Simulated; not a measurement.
`C[N](C)[GeH3]` + `CCN` → `CC[NH][GeH3]` + dimethylamine at 700 K and 1 bar (ligand exchange at a Ge–N bond).

Gas-phase electronic energies from the program, PBE0-D4/def2-TZVP geometries. CBS: MP2 limit from def2 TZ/QZ plus the TZ coupled-cluster correction, frozen cores. For Ge outer-core shells are correlated without core-valence functions, which leaves a few kJ/mol of doubt a bond. Scalar relativity is left out up to krypton. Each species was taken in one conformer, which may not be the lowest.

| species | CCSD(T)/CBS energy (Eh) | H − E (kJ/mol) | S (J/(mol·K)) |
| --- | --- | --- | --- |
| `C[N](C)[GeH3]` | -2212.31524 | 357.2 | 461.2 |
| `CCN` | -135.01652 | 298.7 | 354.6 |
| `CC[NH][GeH3]` | -2212.32878 | 359.4 | 466.0 |
| `CNC` | -135.00321 | 296.9 | 352.4 |

H − E and S are ideal-gas, rigid-rotor, harmonic terms from PBE0-D4/def2-TZVP, for one conformer and one mirror image of each species. 1 Eh = 2625.50 kJ/mol, R = 8.31446 J/(mol·K).

Question: By hand: ΔE, ΔH, ΔS and ΔG.

Answer: ΔE = (-2212.32878) + (-135.00321) − (-2212.31524) − (-135.01652) = -0.00023 Eh = -0.6 kJ/mol. Δ(H − E) = 359.4 + 296.9 − 357.2 − 298.7 = 0.4, so ΔH = -0.2 kJ/mol. ΔS = 466.0 + 352.4 − 461.2 − 354.6 = 2.6 J/(mol·K). ΔG = -0.2 − 700 × (2.6)/1000 = -2.0 kJ/mol.

Question: By hand: the equilibrium constant, and the temperature at which ΔG would vanish if ΔH and ΔS stayed fixed.

Answer: log₁₀ K = −ΔG/(RT ln 10) = 0.1. ΔH and −TΔS have one sign here, so there is no such temperature. One of them is within its doubt of zero, so this could turn.

TΔS isn't small against ΔH here. The sign of ΔG lies within the doubt. A doubt of 5 kJ/mol in ΔE shifts log₁₀ K by 0.4 here. Other conformers and mirror images would add mixing entropy, several J/(mol·K) or more a flexible species. These are equilibria of isolated gas molecules and say nothing of rates. Largest T1 diagnostic: 0.011 (customary marks: 0.02 for closed shells, 0.045 for open ones).

Wall times of runs on species here (10 to 13 atoms): PBE0-D4/def2-TZVP relaxation (4 runs), 7.5 to 28 s each on 2 to 4 threads, plus one NVIDIA H100 GPU for one of the runs; PBE0-D4/def2-TZVP vibrational analysis (4 runs), 47 s to 3.4 min each on 2 to 4 threads, plus one NVIDIA H100 GPU for one of the runs. They ran on AMD EPYC 7R13 or Arm Neoverse V1 (where recorded). Some hosts and some GPUs were shared with other jobs. The program was a development build.
